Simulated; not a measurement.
Reaction (substitution at a C–Si bond): `[SiH3][SiH2]C[TeH]` + NH₃ → `NC[TeH]` + `[SiH3][SiH3]`

Calculated with an electronic-structure code (gas phase, PBE0-D4/def2-TZVP geometries, no zero-point term in ΔE). CCSD(T)/CBS adds triple-zeta CCSD(T) − MP2 to the extrapolated MP2 energy (def2 sets, frozen cores). This one scheme is used for every species. DFT in def2-TZVPP. B3LYP here is the variant with VWN-RPA as its local correlation; programs differ in this. def2 core potentials past Kr. For Te outer-core shells are correlated without core-valence functions, which leaves a few kJ/mol of doubt a bond. One conformer a species, not always the lowest.

CCSD(T)/CBS gives +21.7 kcal/mol.

(1) Another level gave +19.3 kcal/mol. Which?
A. ωB97M-V/def2-TZVPP
B. r2SCAN/def2-TZVPP
C. PBE/def2-TZVPP
D. B3LYP/def2-TZVPP

Largest T1 diagnostic among the species: 0.013.

Answers

(1) B. r2SCAN 19.3, B3LYP 16.0, ωB97M-V 20.4, PBE 17.4 kcal/mol.

The D4 term adds +3.1 kcal/mol with B3LYP and +1.8 kcal/mol with PBE0; it sums over pairs of atoms, weighted by their polarisabilities, and B3LYP, whose exchange is more repulsive, gets the larger term. In def2-TZVPP, CCSD(T) changes the Hartree–Fock value by +5.0 kcal/mol (the triples alone add +0.7 kcal/mol) and MP2 changes it by +7.0 kcal/mol. From PBE to PBE0 (25 % exact exchange), in def2-TZVPP and without D4, ΔE moves by +0.8 kcal/mol.

CCSD(T)/CBS has its own doubt, a few kJ/mol and more with outer-core shells, so smaller differences from it don't rank the levels.

Wall times of runs on species here (4 to 12 atoms): PBE0-D4/def2-TZVPP single point (4 runs), 0.46 to 3.9 s each; CCSD(T)/def2-TZVPP single point (4 runs), 1.6 s to 3.8 min each. They ran on 2 to 4 threads of various AMD EPYC and Arm Neoverse processors (where recorded). Some hosts were shared with other jobs. The program was a development build.
